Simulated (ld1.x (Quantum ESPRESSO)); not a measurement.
## What one change does to a pseudopotential (astatine (At), TM)

ld1.x (Quantum ESPRESSO) 7.5 input, shortened:

```
&input
   title='At', zed=85., rel=1, dft='PZ', iswitch=3,
   config='[Xe] 4f14 5d10 6s2 6p3'
 /
 &inputp
   pseudotype=2, tm=.true., lloc=1,
   nlcc=.true., rcore=0.75
 /
3
6S  1  0   2.00   0.00  1.40  1.40  0.0
5D  3  2  10.00   0.00  1.35  1.35  0.0
6P  2  1   3.00   0.00  2.10  2.10  0.0
 &test
   configts(1)='5d10 6s2 6p3'
 /
```

All-electron outer shells of the reference configuration (LDA (PZ), scalar-relativistic, ld1.x):

```csv
shell,level (eV),outermost node (bohr),outermost maximum (bohr)
5p,-136.09,0.46,0.81
5d,-58.80,0.49,0.97
6s,-37.60,0.93,1.68
6p,-23.36,1.07,2.05
```

Change: all radii but the core radius scaled by about 0.90 (s 1.26, p 1.90, d 1.22 bohr).

Cutoffs: the cutoffs (Ry, on a coarse ladder) from which the occupation-weighted sum of valence levels, in a spherical-Bessel basis at the reference potential, stays within 10 and 1 mRy of its value at 400 Ry; they do not see the model core or the augmentation charge, which bear on the density cutoff. Errors are all-electron minus pseudo energies relative to the spin-unpolarised reference configuration.

Problem. Predict the effect on cutoff, ghosts and configuration errors.

Solution. The potential gets harder (100 Ry and 180 Ry → 140 Ry and 260 Ry); of the 9 tests that both files solve, the error grows in 1 and shrinks in 3 by more than 15 % and 0.3 meV (median size 25.6 → 29.7 meV); neither file shows a bound ghost. A smaller radius makes the pseudo-wave follow the all-electron one further in, where it bends more sharply, so more plane waves are needed.

```tsv
quantity	base	changed
cutoff, loose	100 Ry	140 Ry
cutoff, tight	180 Ry	260 Ry
loose cutoff by channel (10 mRy a level)	s 50 Ry, d 55 Ry, p 15 Ry	s 140 Ry, d 50 Ry, p 15 Ry
bound ghosts	none	none
error for 5d10 6s2 6p5, meV [ΔE -29.65 eV]	+26	+28
error for 5d10 6s2 6p4, meV [ΔE -18.96 eV]	+13	+14
error for 5d10 6s2 6p2, meV [ΔE 27.95 eV]	-11	-9.9
error for 5d9 6s2 6p5, meV [ΔE 16.85 eV]	-378	-303
error for 5d10 6s1 6p6, meV [ΔE -16.67 eV]	-10	-54
error for 5d10 6s2 6p5.3, meV [ΔE -31.38 eV]	+29	+32
error for 5d9 6s2 6p6, meV [ΔE 5.05 eV]	-425	-354
error for 5d10 6s2 6p3 (spin-polarised), meV [ΔE -1.36 eV]	+19	+13
error for 5d10 6s2 6p5 (spin-polarised), meV [ΔE -29.76 eV]	+27	+30
```

Run times: of two timed runs behind this, the shorter took 2.1 s of wall time and the longer 2.2 s, on one thread (processor not recorded).
